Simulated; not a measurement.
# Abstraction of H: SiH(OH)2(SiH3) + C2H8NSi → SiH(OH)2(SiH2) + C2H9NSi

Species: SiH(OH)2(SiH3), singlet; C2H8NSi `CN(C)[SiH2]`, doublet; SiH(OH)2(SiH2), doublet; C2H9NSi `CN(C)[SiH3]`, singlet. A radical takes H: the energy is the difference in strength between two Si–H bonds in different surroundings.

Shapes, held fixed at every level: PBE0-D4/def2-TZVP. Flexible molecules stand in one conformer, not always the lowest. Programs: an electronic-structure code. The zero-point and thermal change to 298 K, harmonic and unscaled (PBE0-D4/def2-TZVP), is +0.5 kJ/mol.

```tsv
level	kind	ΔH(298 K) (kJ/mol)	less CCSD(T)/def2-SVP	core time (sum over the molecules)
MP2/def2-TZVPP	perturbation theory	-6.0	-1.4	–
HF/def2-SVP	Hartree–Fock	-12.3	-7.7	–
PBE-D4/def2-TZVPP	GGA	+5.7	+10.3	41 s
wB97M-V/def2-TZVPP	range-separated hybrid	-2.9	+1.7	3.1 min
wB97X-V/def2-TZVPP	range-separated hybrid	+0.1	+4.7	2.3 min
B2PLYP/def2-TZVPP	double hybrid	-0.2	+4.4	84 s
CCSD(T)/def2-SVP	coupled cluster or CI	-4.6	0.0	98 s
```

The highest level, CCSD(T)/def2-SVP, gives ΔH(298 K) = -4.6 kJ/mol; the levels span -12.3 to +5.7. They disagree on the sign: 2 of 7 are positive. The column of differences is taken from that level and isn't an error. No measured value is set beside it here. Open shells run unrestricted. Core time is wall time times threads, on shared x86 and Arm servers, and rough.

Run times: 28 timed runs behind this (inputs of 9 to 13 atoms) took 1.6 s to 4.8 min of wall time each (median 6.5 s), on 2 to 4 threads of various AMD EPYC and Intel Xeon processors (where recorded), plus one NVIDIA H100 GPU for 2 of the runs. Some hosts and some GPUs were shared with other jobs. The program was a development build.
